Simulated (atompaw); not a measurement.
**Pseudopotential generation for B (Z = 5): PAW (atompaw), PBEsol, non-relativistic.**

- Element: B
- Generator: atompaw 4.2.0.5
- Type: PAW
- Functional: PBEsol
- Relativity: non-relativistic
- Frozen core: [He]
- Valence charge: 3
- Reference configuration: 2s1.75 2p1.25
- Partial waves: 2s (bound): rc 1.65 bohr; 2s channel at -0.35 Ry: rc 2.00 bohr; 2p (bound): rc 2.00 bohr; 2p channel at 0.75 Ry: rc 2.00 bohr; 3d channel at 0.35 Ry: rc 1.75 bohr
- Local potential: bessel scheme, radius 1.75 bohr
- Core correction: smooth core density matched at 1.80 bohr
- Augmentation charge: sinc compensation charge, radius 1.60 bohr; PAW radius 2.00 bohr; waves and projectors: custom rrkj vanderbiltortho

What the tests gave:

* Cutoffs needed: 15 Ry and 18 Ry (the cutoffs (Ry, on a coarse ladder) from which the occupation-weighted sum of valence levels, in a spherical-Bessel basis at the reference potential, stays within 10 and 1 mRy of its value at 400 Ry)
* Ghost test: no extra level below or beside the all-electron valence levels (s, p, d, f tested) (spherical-Bessel basis up to 400 Ry, 20 bohr box)
* Lowest eigenvalue of the overlap operator: 0.20 (s channel)
* Overlap eigenvalues printed by atompaw (projector basis): 0.109, 0.128, 25.3, 163, 9.89e+04
* Share of each valence orbital outside the PAW sphere: 2s 41 %, 2p 51 %

Generation and tests took about 0.26 s on one core of a shared server CPU.
